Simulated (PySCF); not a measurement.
Geometry:
```
atom   x (Å)   y (Å)   z (Å)
 Mo1  -0.004  -0.001  -1.391
  C2  -0.008   0.001   0.825
  N3  -0.679  -0.815   1.671
  C4  -0.443  -0.523   2.998
  C5   0.418   0.527   2.999
  N6   0.660   0.817   1.673
  H7  -1.284  -1.553   1.334
  H8  -0.894  -1.074   3.817
  H9   0.867   1.079   3.820
 H10   1.264   1.556   1.337
 C11   0.000  -0.005  -3.405
 O12   0.002  -0.009  -4.554
 C13   2.036   0.009  -1.374
 O14   3.183   0.022  -1.365
 C15  -2.043  -0.004  -1.383
 O16  -3.190  -0.009  -1.378
 C17  -0.015   2.037  -1.387
 O18  -0.018   3.185  -1.383
 C19   0.005  -2.039  -1.381
 O20   0.004  -3.186  -1.374
```

Geometry: PBE0-D3(BJ)/def2-SVP; GIAO shifts from PySCF 2.14.0 with density-fitted response routines, gas phase, scalar relativity only through the core potential, averaged over equivalent atoms.

At wB97X-D/pcSseg-1 (def2-TZVP on Mo) (315 basis functions):
```tsv
atoms	δ (ppm)
C11	225.4
C13/C15/C17/C19	221.9
C2	202.9
C4/C5	123.2
N3/N6	208.6
H7/H10	8.45
H8/H9	6.97
O12	428.4
O14/O16/O18/O20	419.2
```

References, each an isolated molecule treated in the same way: TMS for ¹³C (σref 184.54) and ¹H (σref 31.38); ¹⁵N (σref 263.98) against NH3; ¹⁷O (σref 333.19) against H2O.

Question: Estimate the result of repeating the calculation with PBE0/pcSseg-1 (def2-TZVP on Mo).

Answer: 
```tsv
atoms	δ at PBE0/pcSseg-1 (def2-TZVP on Mo)	change
C11	222.9	-2.5
C13/C15/C17/C19	219.5	-2.4
C2	198.3	-4.6
C4/C5	121.7	-1.5
N3/N6	210.1	+1.5
H7/H10	8.42	-0.03
H8/H9	6.96	-0.01
O12	428.3	-0.1
O14/O16/O18/O20	418.2	-1.0
```

Shifts are taken against calculated references (same method and geometry level): ¹³C (σref 184.41) and ¹H (σref 31.27) against TMS; NH3 for ¹⁵N (σref 265.67); ¹⁷O (σref 334.56) against H2O.

The largest change is at C2 (carbon bonded to Mo, 2 N). Cost: 315 basis functions. The order of the carbon signals is the same at both levels.

Mo is described by an effective core potential, so it has no shielding of its own here; spin–orbit effects on the atoms bonded to it, which can be large, are absent, and the values of these neighbours are rough. Unscaled 17O shifts of doubly bonded oxygen tend to come out too high, by tens of ppm or more. Experimental scales use liquid or dissolved standards, which lie at an offset from isolated NH3 (liquid NH3: subtract about 20 ppm) and H2O (liquid H2O: subtract about 36 ppm). Unscaled 15N shifts of sp2 nitrogen often come out too high even then, by a few to some tens of ppm.

Wall time of the runs with 20 atoms in the input: PBE0/pcSseg-1 Mo:def2-TZVP NMR shielding, 2.2 min; wB97X-D/pcSseg-1 Mo:def2-TZVP NMR shielding, 2.3 min. They ran on 2 threads of Intel Xeon Platinum 8259CL. Each time covers all that its run computed. The hosts were shared, so the times are rough.
